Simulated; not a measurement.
Valence configurations of Md I (all share [Rn]). Method: scalar-relativistic Kohn-Sham, LDA (Slater exchange, Perdew-Wang correlation), spin-polarised, spherical densities, point nucleus; open shells are filled with parallel spins first (spin-orbit coupling, left out, can overturn this in heavy ions); computed with a radial shooting solver on a logarithmic mesh with Libxc functionals. Energies are relative to 5f13 7s2; eigenvalues in eV for spin up.

[
 {"valence": "5f13.5 7s1.5", "E (eV)": "-0.075", "moment (Bohr magnetons)": "1", "e(5f)": "-3.140", "e(6d)": "-", "e(7p)": "-", "e(7s)": "-3.895"},
 {"valence": "5f13 7s2", "E (eV)": "0.000", "moment (Bohr magnetons)": "1", "e(5f)": "-5.814", "e(6d)": "-", "e(7p)": "-", "e(7s)": "-4.320"},
 {"valence": "5f14 7s1", "E (eV)": "0.642", "moment (Bohr magnetons)": "1", "e(5f)": "-0.818", "e(6d)": "-", "e(7p)": "-", "e(7s)": "-3.495"},
 {"valence": "5f13 7s1 7p1", "E (eV)": "3.177", "moment (Bohr magnetons)": "3", "e(5f)": "-7.690", "e(6d)": "-", "e(7p)": "-1.939", "e(7s)": "-5.839"},
 {"valence": "5f13 6d1 7s1", "E (eV)": "3.272", "moment (Bohr magnetons)": "3", "e(5f)": "-5.771", "e(6d)": "-0.990", "e(7p)": "-", "e(7s)": "-4.820"},
 {"valence": "5f12 6d1 7s2", "E (eV)": "6.382", "moment (Bohr magnetons)": "3", "e(5f)": "-10.979", "e(6d)": "-1.886", "e(7p)": "-", "e(7s)": "-5.340"},
 {"valence": "5f13 6d2", "E (eV)": "7.085", "moment (Bohr magnetons)": "3", "e(5f)": "-5.895", "e(6d)": "-1.171", "e(7p)": "-", "e(7s)": "-"},
 {"valence": "5f12 7s2 7p1", "E (eV)": "7.410", "moment (Bohr magnetons)": "3", "e(5f)": "-13.729", "e(6d)": "-", "e(7p)": "-2.158", "e(7s)": "-6.738"},
 {"valence": "5f12 6d1 7s1 7p1", "E (eV)": "9.736", "moment (Bohr magnetons)": "5", "e(5f)": "-12.615", "e(6d)": "-3.346", "e(7p)": "-2.191", "e(7s)": "-6.697"},
 {"valence": "5f11 7s1 7p3", "E (eV)": "25.698", "moment (Bohr magnetons)": "7", "e(5f)": "-23.319", "e(6d)": "-", "e(7p)": "-3.880", "e(7s)": "-9.997"}
]

NIST lists [Rn] 5f13 7s2 as the ground configuration; this level of theory puts 5f13.5 7s1.5 lower, by 0.075 eV. The energies are those of spherical high-spin densities, not of single terms.

Time and hardware: 10 timed runs behind this took 0.4 to 0.76 s of wall time each (median 0.45 s), on one thread (processor not recorded).
